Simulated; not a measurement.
Species: Bk11+. Configuration: [Hg] 5f4 6p2 (the NIST ground configuration). Calculated with a radial shooting solver on a logarithmic mesh with Libxc functionals: scalar-relativistic Kohn-Sham, LDA (Slater exchange, VWN5 correlation), spin-polarised, spherical densities, finite nucleus; open shells are filled with parallel spins first (spin-orbit coupling, left out, can overturn this in heavy ions); Fermi nuclear charge, rms radius 5.82 fm (estimated from 0.836 A^(1/3) + 0.57 fm).

Unscreened Slater integrals over Kohn-Sham orbitals (hartree). They are taken over the spin-up orbitals.

F0(5f,5f): 0.93477
F2(5f,5f): 0.48435
F4(5f,5f): 0.32404
F6(5f,5f): 0.24091
F0(5f,6p): 0.74335
F2(5f,6p): 0.33319
G2(5f,6p): 0.18088
G4(5f,6p): 0.14422
F0(5f,6s): 0.81719
G3(5f,6s): 0.23513
F0(5f,5d): 1.0298
F2(5f,5d): 0.51977
F4(5f,5d): 0.34508
G1(5f,5d): 0.63677
G3(5f,5d): 0.39936
G5(5f,5d): 0.28743
F0(6p,6p): 0.65698
F2(6p,6p): 0.36330
F0(6p,6s): 0.69722
G1(6p,6s): 0.44510
F0(6p,5d): 0.78148
F2(6p,5d): 0.29093
G1(6p,5d): 0.085888
G3(6p,5d): 0.085386
F0(6s,6s): 0.75145
F0(6s,5d): 0.86974
G2(6s,5d): 0.15483
F0(5d,5d): 1.1671
F2(5d,5d): 0.61980
F4(5d,5d): 0.42442

Derived for the open shells (J is the average intra-shell exchange parameter used in DFT+U). 5f: F4/F2 = 0.669, F6/F2 = 0.497, J = (286 F2 + 195 F4 + 250 F6)/6435 = 0.04071 hartree. 6p: J = F2/5 = 0.07266 hartree.

Time and hardware: the calculation behind this needed 0.35 s of wall time on one thread (processor not recorded).
